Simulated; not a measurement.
The same ligand exchange along the group N, As, Sb.

Program: an electronic-structure code. Geometries: PBE0-D4/def2-TZVP. ΔE: electronic, gas phase. CCSD(T)/CBS is the MP2 limit (def2-TZVPP, def2-QZVPP) plus CCSD(T) − MP2 in def2-TZVPP, frozen cores. Functionals use def2-TZVPP. B3LYP here is the variant with VWN-RPA as its local correlation; programs differ in this. Elements past krypton have def2 core potentials. For As, Ge, Sb outer-core shells are correlated without core-valence functions, which leaves a few kJ/mol of doubt a bond. Scalar relativity is left out up to krypton. Each species was taken in one conformer, which may not be the lowest.

| reaction | RPA@PBE/def2-TZVPP (kJ/mol) | B3LYP-D4 (kJ/mol) | PBE-D4 (kJ/mol) | B97M-V (kJ/mol) | CCSD(T)/CBS(def2) (kJ/mol) |
| --- | --- | --- | --- | --- | --- |
| `CN(C)[SiH3]` + `[CH3][Ge][OH]` → `[CH3][Ge][O][SiH3]` + dimethylamine | -54 | -54 | -45 | -56 | -55 |
| `C[As](C)[SiH3]` + `[CH3][Ge][OH]` → `[CH3][Ge][O][SiH3]` + `C[AsH]C` | -75 | -71 | -49 | -75 | -71 |
| `[CH3][Sb]([CH3])[SiH3]` + `[CH3][Ge][OH]` → `[CH3][Ge][O][SiH3]` + `[CH3][SbH][CH3]` | -71 | -66 | -43 | -74 | -63 |

Largest T1 diagnostic: 0.014, for `[CH3][Ge][OH]`.

Wall times of runs on species here (7 to 13 atoms): PBE-D4/def2-TZVPP single point (8 runs), 1.6 to 5.5 s each; PBE0-D4/def2-TZVP vibrational analysis (8 runs), 67 s to 7.9 min each. They ran on 2 to 4 threads of Intel Xeon Platinum 8581C (where recorded). Some hosts were shared with other jobs. The program was a development build.
